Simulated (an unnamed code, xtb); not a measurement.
# Relative energy of two structures of CH2AlGaSi

We compare a, a singlet given by its coordinates, with b, a singlet given by its coordinates. Both are isolated molecules in the gas phase, relaxed with PBE0-D3(BJ)/def2-SVP.

a (Å):

```xyz
6

C     0.6210   -0.5341    0.4545
Al   -1.1472    0.1826    0.2885
Ga    1.5989    0.4465    1.9183
Si    1.0836   -1.8026   -0.5775
H    -2.2109   -0.3481   -0.7676
H    -1.5473    1.3750    1.2761
```

Close contacts (Å): C1–Al2 1.92, C1–Ga3 2.02, C1–Si4 1.70, Al2–H5 1.59, Al2–H6 1.60.

b (Å):

```xyz
6

C     0.0109    1.3735   -0.4141
Al   -0.7670   -1.5792    0.6992
Ga   -1.7454    0.6582    0.0223
Si    1.0430   -0.0106   -0.0409
H    -0.9295   -3.0741    1.2386
H     0.2801    2.3664   -0.7890
```

Close contacts (Å): C1–Ga3 1.95, C1–Si4 1.77, Al2–Ga3 2.53, Al2–Si4 2.51, C1–H6 1.09, Al2–H5 1.60.

Energies in hartree; the thermal terms are from PBE0-D3(BJ)/def2-SVP harmonic frequencies (ideal gas, rigid rotor, one conformer each, 298.15 K, 1 atm) and include the zero-point energy:

```
                                a            b
E, CCSD(T)/def2-TZVP  −2493.688590  −2493.682088
   zero-point energy      0.019100      0.022627
        H(298 K) − E      0.026654      0.029440
        G(298 K) − E     −0.013591     −0.007865
```

Question: Work out ΔE, ΔE₀, ΔH and ΔG for a → b in kcal/mol (1 Eh = 627.51 kcal/mol) and the equilibrium ratio [b]/[a].

Answer: 1. ΔE = −2493.682088 − (−2493.688590) = +0.006502 Eh = +4.08 kcal/mol.
2. ΔE₀ = ΔE + ΔZPE = +0.006502 + (+0.003527) Eh = +6.29 kcal/mol.
3. ΔH = ΔE + (+0.002786) Eh = +5.83 kcal/mol.
4. ΔG = ΔE + (+0.005726) Eh = +7.67 kcal/mol, so ΔS = (ΔH − ΔG)/T = −25.9 J/(mol K).
5. kT = 0.9442 mEh, so K = [b]/[a] = exp(−ΔG/kT) = exp(−12.95) ≈ 2.4 × 10^−6.

Structure a is favoured at this temperature. An error of 1 kcal/mol in ΔG would change K by a factor of 5.4. Large T1 diagnostics make the coupled-cluster value less sure. Mirror images and further conformers aren't counted.

Other levels gave ΔE = +1.6 (PBE0-D3(BJ)/def2-SVP); +25.5 (HF/def2-TZVP); +0.8 (MP2/def2-TZVP) kcal/mol. The correlated steps freeze 20 core orbitals; the filled d shell of Ga is correlated, in a basis made for valence electrons. Programs: unnamed code.

The unnamed code was a development build.
